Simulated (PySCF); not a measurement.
PySCF input (CCSD(T)/cc-pVDZ):

```python
from pyscf import gto, scf, mp, cc as ccmod

mol = gto.M(
    atom='''
    B     0.22645289    0.26515512    0.04119097
    Cl   -1.55168755   -0.01159838   -0.48890061
    F     0.46900764    1.60343943   -0.03537415
    S     1.31408470   -0.97247237    0.52648268
    ''',
    basis='cc-pvdz',
    charge=-1,
    spin=0,
    verbose=4,
)

mf = scf.RHF(mol)
mf.conv_tol = 1e-10
mf.max_cycle = 100
mf.kernel()
mp2 = mp.MP2(mf, frozen=12).run()
cc = ccmod.CCSD(mf, frozen=12)
cc.max_cycle = 100
cc.kernel()
et = cc.ccsd_t()
print(f'E(CCSD(T)) = {cc.e_tot + et:.9f}')
```

Output:

```
PySCF version 2.14.0

[INPUT] verbose = 4
[INPUT] num. atoms = 4
[INPUT] num. electrons = 48
[INPUT] charge = -1
[INPUT] spin (= nelec alpha-beta = 2S) = 0
[INPUT] symmetry False subgroup None
[INPUT] Mole.unit = angstrom
[INPUT] Symbol           X                Y                Z      unit          X                Y                Z       unit  Magmom
[INPUT]  1 B      0.226452890000   0.265155120000   0.041190970000 AA    0.427933942216   0.501070557326   0.077839652105 Bohr   0.0
[INPUT]  2 Cl    -1.551687550000  -0.011598380000  -0.488900610000 AA   -2.932264500397  -0.021917761689  -0.923888255033 Bohr   0.0
[INPUT]  3 F      0.469007640000   1.603439430000  -0.035374150000 AA    0.886295989929   3.030061380029  -0.066847455389 Bohr   0.0
[INPUT]  4 S      1.314084700000  -0.972472370000   0.526482680000 AA    2.483260187481  -1.837706443007   0.994908074527 Bohr   0.0

nuclear repulsion = 169.598052112103
number of shells = 20
number of NR pGTOs = 134
number of NR cGTOs = 64
basis = cc-pvdz
ecp = {}

******** <class 'pyscf.scf.hf.RHF'> ********
method = RHF
initial guess = minao
damping factor = 0
level_shift factor = 0
DIIS = <class 'pyscf.scf.diis.CDIIS'>
diis_start_cycle = 1
diis_space = 8
diis_damp = 0
SCF conv_tol = 1e-10
SCF conv_tol_grad = None
SCF max_cycles = 100
direct_scf = True
direct_scf_tol = 1e-13
Set gradient conv threshold to 1e-05
Initial guess from minao.
init E= -981.554567036527
  HOMO = -0.310609523913284  LUMO = 0.085143732035748  gap/eV = 10.76899
cycle= 1 E= -981.265948968709  delta_E= 0.289  |g|= 0.546  |ddm|= 1.74
  HOMO = -0.098395479685621  LUMO = 0.316132328246651  gap/eV = 11.27988
cycle= 2 E= -981.324295070356  delta_E= -0.0583  |g|= 0.305  |ddm|= 0.66
  HOMO = -0.123806116830177  LUMO = 0.345228745384913  gap/eV = 12.76309
cycle= 3 E= -981.344649352862  delta_E= -0.0204  |g|= 0.0383  |ddm|= 0.226
  HOMO = -0.132833011205491  LUMO = 0.340517614651852  gap/eV = 12.88053
cycle= 4 E= -981.345367710127  delta_E= -0.000718  |g|= 0.0108  |ddm|= 0.0596
  HOMO = -0.129961061953812  LUMO = 0.341699487970467  gap/eV = 12.83454
cycle= 5 E= -981.345434785963  delta_E= -6.71e-05  |g|= 0.00337  |ddm|= 0.0189
  HOMO = -0.13022412201998  LUMO = 0.341988331530713  gap/eV = 12.84956
cycle= 6 E= -981.345442862917  delta_E= -8.08e-06  |g|= 0.00137  |ddm|= 0.00624
  HOMO = -0.130376599370922  LUMO = 0.341770614579012  gap/eV = 12.84778
cycle= 7 E= -981.345444751522  delta_E= -1.89e-06  |g|= 0.000512  |ddm|= 0.00325
  HOMO = -0.130422574034915  LUMO = 0.341825043847532  gap/eV = 12.85051
cycle= 8 E= -981.345445065953  delta_E= -3.14e-07  |g|= 0.000117  |ddm|= 0.00165
  HOMO = -0.130448660913382  LUMO = 0.341819692198822  gap/eV = 12.85108
cycle= 9 E= -981.345445081439  delta_E= -1.55e-08  |g|= 2.49e-05  |ddm|= 0.000381
  HOMO = -0.1304476169413  LUMO = 0.341819096842674  gap/eV = 12.85103
cycle= 10 E= -981.34544508192  delta_E= -4.82e-10  |g|= 7e-06  |ddm|= 5.51e-05
  HOMO = -0.130449179256503  LUMO = 0.341818552041485  gap/eV = 12.85106
cycle= 11 E= -981.345445081958  delta_E= -3.75e-11  |g|= 1.71e-06  |ddm|= 1.6e-05
  HOMO = -0.130449202530585  LUMO = 0.341818733370636  gap/eV = 12.85107
Extra cycle  E= -981.345445081958  delta_E=    0  |g|= 7.33e-07  |ddm|= 2.51e-06
converged SCF energy = -981.345445081958

******** <class 'pyscf.mp.mp2.RMP2'> ********
nocc = 12, nmo = 52
frozen orbitals 12
E(RMP2) = -981.878524741771  E_corr = -0.533079659812981
E(SCS-RMP2) = -981.856868875793  E_corr = -0.51142379383489
E_corr(same-spin) = -0.148005920700793
E_corr(oppo-spin) = -0.385073739112188

******** <class 'pyscf.cc.ccsd.CCSD'> ********
CC2 = 0
CCSD nocc = 12, nmo = 52
frozen orbitals 12
max_cycle = 100
direct = 0
conv_tol = 1e-07
conv_tol_normt = 1e-05
diis_space = 6
diis_start_cycle = 0
diis_start_energy_diff = 1e+09
Init t2, MP2 energy = -981.878524755432  E_corr(MP2) -0.533079673474382
Init E_corr(CCSD) = -0.533079673474642
cycle = 1  E_corr(CCSD) = -0.544399039648978  dE = -0.0113193662  norm(t1,t2) = 0.0612257
cycle = 2  E_corr(CCSD) = -0.555716346159498  dE = -0.0113173065  norm(t1,t2) = 0.0184458
cycle = 3  E_corr(CCSD) = -0.556110658803116  dE = -0.000394312644  norm(t1,t2) = 0.0102324
cycle = 4  E_corr(CCSD) = -0.557977171846934  dE = -0.00186651304  norm(t1,t2) = 0.00442473
cycle = 5  E_corr(CCSD) = -0.55787688032624  dE = 0.000100291521  norm(t1,t2) = 0.00111126
cycle = 6  E_corr(CCSD) = -0.557795239250679  dE = 8.16410756e-05  norm(t1,t2) = 0.000514707
cycle = 7  E_corr(CCSD) = -0.557802320357536  dE = -7.08110686e-06  norm(t1,t2) = 0.000135804
cycle = 8  E_corr(CCSD) = -0.557806818199341  dE = -4.4978418e-06  norm(t1,t2) = 4.89939e-05
cycle = 9  E_corr(CCSD) = -0.557807137883503  dE = -3.19684162e-07  norm(t1,t2) = 1.59433e-05
cycle = 10  E_corr(CCSD) = -0.557806831786525  dE = 3.06096978e-07  norm(t1,t2) = 5.40807e-06
cycle = 11  E_corr(CCSD) = -0.557806720963208  dE = 1.10823317e-07  norm(t1,t2) = 1.24914e-06
cycle = 12  E_corr(CCSD) = -0.557806642954609  dE = 7.80085995e-08  norm(t1,t2) = 4.44835e-07
CCSD converged
E(CCSD) = -981.9032517249125  E_corr = -0.5578066429546086
CCSD(T) correction = -0.0141402954656985
E(CCSD(T)) = -981.917392020
```
